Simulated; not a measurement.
Reaction (cleavage of the Si–Sb bond): `[CH3][Sb]([SiH3])[SH]` + `[OH][GaH2]` → `[SiH3][O][GaH2]` + `[CH3][SbH][SH]`

Gas-phase electronic energies from the program, PBE0-D4/def2-TZVP geometries. CCSD(T)/CBS is the MP2 limit (def2-TZVPP, def2-QZVPP) plus CCSD(T) − MP2 in def2-TZVPP, frozen cores. Elements past krypton have def2 core potentials. For Ga, Sb outer-core shells are correlated without core-valence functions, which leaves a few kJ/mol of doubt a bond. Scalar relativity is left out up to krypton. Each species was taken in one conformer, which may not be the lowest.

| level | ΔE (eV) |
| --- | --- |
| MP2/CBS(def2) | -0.61 |
| CCSD/CBS(def2) | -0.70 |

Problem. What does CCSD(T)/CBS give? (Estimate.)

Solution. The calculation gave: -0.64 eV. The listed levels differ from it by 0.03, -0.06 eV.

Largest T1 diagnostic among the species: 0.015.

From PBE to PBE0 (25 % exact exchange), in def2-TZVPP and without D4, ΔE moves by −0.09 eV. In def2-TZVPP, CCSD(T) changes the Hartree–Fock value by +0.33 eV (the triples alone add +0.06 eV) and MP2 changes it by +0.36 eV. The D4 term adds +0.07 eV with B3LYP and +0.04 eV with PBE0; it sums over pairs of atoms, weighted by their polarisabilities, and B3LYP, whose exchange is more repulsive, gets the larger term.

B3LYP here is the variant with VWN-RPA as its local correlation; programs differ in this.

CCSD(T)/CBS has its own doubt, a few kJ/mol and more with outer-core shells, so smaller differences from it don't rank the levels.

Wall times of runs on species here (5 to 11 atoms): PBE0-D4/def2-TZVPP single point (4 runs), 1.8 to 3.8 s each; MP2/def2-QZVPP single point (3 runs), 9.5 to 23 s each; PBE0-D4/def2-TZVP relaxation (4 runs), 13 to 43 s each; PBE0-D4/def2-TZVP vibrational analysis (3 runs), 48 s to 2.2 min each. They ran on 2 to 4 threads of Arm Neoverse V1 or Arm Neoverse V2 (where recorded). Some hosts were shared with other jobs. The program was a development build.
